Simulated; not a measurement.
Reaction (cleavage of the Si–Si bond): `C=N[SiH]([SiH3])Cl` + NH₃ → `C=N[SiH](N)Cl` + SiH₄

Program: an electronic-structure code. Geometries: PBE0-D4/def2-TZVP. ΔE: electronic, gas phase. CBS: MP2 limit from def2 TZ/QZ plus the TZ coupled-cluster correction, frozen cores. This one scheme is used for every species. DFT in def2-TZVPP. B3LYP here is the variant with VWN-RPA as its local correlation; programs differ in this. One conformer a species, not always the lowest.

Q: Is it downhill or uphill in electronic energy at CCSD(T)/CBS, and by how much? (Best estimate.)

A: Computed: Downhill: ΔE = -15.2 kcal/mol.

Q: What do these levels give: B3LYP-D4, B2PLYP, r2SCAN, PBE0, MP2/def2-TZVPP, CCSD/def2-TZVPP, CCSD(T)/def2-TZVPP, HF/def2-QZVPP, MP2/def2-QZVPP, SCS-MP2/def2-QZVPP, HF/CBS(def2), MP2/CBS(def2)? (Best estimate.)

A: The calculation gave: B3LYP-D4 -14.7, B2PLYP -16.3, r2SCAN -14.5, PBE0 -12.8, MP2/def2-TZVPP -17.1, CCSD/def2-TZVPP -16.3, CCSD(T)/def2-TZVPP -15.6, HF/def2-QZVPP -20.2, MP2/def2-QZVPP -16.9, SCS-MP2/def2-QZVPP -17.4, HF/CBS(def2) -20.2, MP2/CBS(def2) -16.7 kcal/mol.

Largest T1 diagnostic among the species: 0.013.

In def2-TZVPP, CCSD(T) changes the Hartree–Fock value by +4.4 kcal/mol (the triples alone add +0.7 kcal/mol) and MP2 changes it by +2.9 kcal/mol. From PBE to PBE0 (25 % exact exchange), in def2-TZVPP and without D4, ΔE moves by −1.8 kcal/mol.

Wall-clock times of runs on species here (4 to 11 atoms): PBE0-D4/def2-TZVPP single point (4 runs), 0.45 to 3.9 s each; CCSD(T)/def2-TZVPP single point (4 runs), 1 s to 2.7 min each. They ran on 2 to 4 threads of various AMD EPYC and Arm Neoverse processors (where recorded). Some hosts were shared, so the times are rough. The program was a development build.
